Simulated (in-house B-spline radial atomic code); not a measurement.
Checks on a self-consistent run for an ion of nuclear charge 108.5 with 108 electrons, [Rn] 5f14 6d6 7s2. Method: Dirac-Hartree-Fock, average of configuration, Fermi nucleus of rms radius 5.96664 fm. Calculated with a B-spline radial code for spherical atoms.

| orbital | q | ε (Eh) | <1/r> | <r²> | small-component weight |
| --- | --- | --- | --- | --- | --- |
| 1s1/2 | 2 | -6491.50397 | 171.694 | 0.000157542 | 0.18983 |
| 2s1/2 | 2 | -1306.91411 | 45.4346 | 0.00225005 | 0.046443 |
| 2p1/2 | 2 | -1268.42642 | 45.7557 | 0.0014743 | 0.046921 |
| 2p3/2 | 4 | -935.19613 | 27.6612 | 0.00262168 | 0.036287 |
| 3s1/2 | 2 | -350.76917 | 16.0535 | 0.0147786 | 0.016275 |
| 3p1/2 | 2 | -332.69974 | 16.034 | 0.0129988 | 0.016314 |
| 3p3/2 | 4 | -252.13385 | 11.236 | 0.0189482 | 0.013191 |
| 3d3/2 | 4 | -224.48054 | 11.115 | 0.013956 | 0.013047 |
| 3d5/2 | 6 | -210.24460 | 10.3495 | 0.0154802 | 0.012362 |
| 4s1/2 | 2 | -100.28431 | 6.83348 | 0.0666748 | 0.0062467 |
| 4p1/2 | 2 | -91.59914 | 6.74215 | 0.065063 | 0.0061637 |
| 4p3/2 | 4 | -68.72794 | 5.14446 | 0.0888583 | 0.0050243 |
| 4d3/2 | 4 | -55.26340 | 4.96741 | 0.0850052 | 0.0047791 |
| 4d5/2 | 6 | -51.42520 | 4.6948 | 0.0919704 | 0.0045214 |
| 5s1/2 | 2 | -25.89353 | 3.10731 | 0.265256 | 0.0022508 |
| 5p1/2 | 2 | -22.04415 | 2.99855 | 0.278012 | 0.0021432 |
| 5p3/2 | 4 | -15.74523 | 2.39528 | 0.375776 | 0.0016995 |
| 4f5/2 | 6 | -33.74288 | 4.46546 | 0.0798067 | 0.0041486 |
| 4f7/2 | 8 | -32.64276 | 4.36408 | 0.0828791 | 0.0040418 |
| 5d3/2 | 4 | -10.07618 | 2.18285 | 0.434551 | 0.0014595 |
| 5d5/2 | 6 | -9.14421 | 2.07201 | 0.47135 | 0.0013603 |
| 6s1/2 | 2 | -4.77315 | 1.35297 | 1.17506 | 0.00062822 |
| 6p1/2 | 2 | -3.38175 | 1.24173 | 1.37397 | 0.00054282 |
| 6p3/2 | 4 | -2.11163 | 0.967246 | 2.05482 | 0.00036142 |
| 5f5/2 | 6 | -2.45944 | 1.67307 | 0.705899 | 0.0009327 |
| 5f7/2 | 8 | -2.27792 | 1.62886 | 0.742237 | 0.00089302 |
| 6d3/2 | 2.4 | -0.57851 | 0.697885 | 4.03804 | 0.00019041 |
| 6d5/2 | 3.6 | -0.50647 | 0.643837 | 4.68823 | 0.00016111 |
| 7s1/2 | 2 | -0.52098 | 0.471937 | 8.37086 | 8.8052e-05 |

Electron-electron repulsion V_ee = 15002.1347 hartree.

Task: What total energy follows from the eigenvalues?

Result: The eigenvalues count the repulsion twice, so E = Σqε - V_ee = -28377.236 - 15002.135 = -43379.370 hartree; the run printed -43379.370.

Task: Does the Dirac virial theorem hold?

Result: For a point nucleus E = -2c²Σq·w, with w the small-component weight. Here Σq·w = 1.1516 and c = 137.0360, so the ratio E/(-2c²Σq·w) is 1.002991; the finite nucleus accounts for the departure from 1.

Task: What diamagnetic shielding (Lamb formula) and susceptibility (Langevin formula) do the radii give?

Result: σ = (α²/3)Σq<1/r> = 1089.58/(3·137.036²) = 19341 ppm, and χ = -0.79199×10⁻⁶·Σq<r²> = -60.91×10⁻⁶ cm³/mol with Σq<r²> = 76.908 bohr². Both are non-relativistic formulas without the paramagnetism of open shells; for so heavy an element the full relativistic shielding is larger by tens of per cent and can be twice as large.

The calculation behind this needed 1.3 s on one thread (processor not recorded).
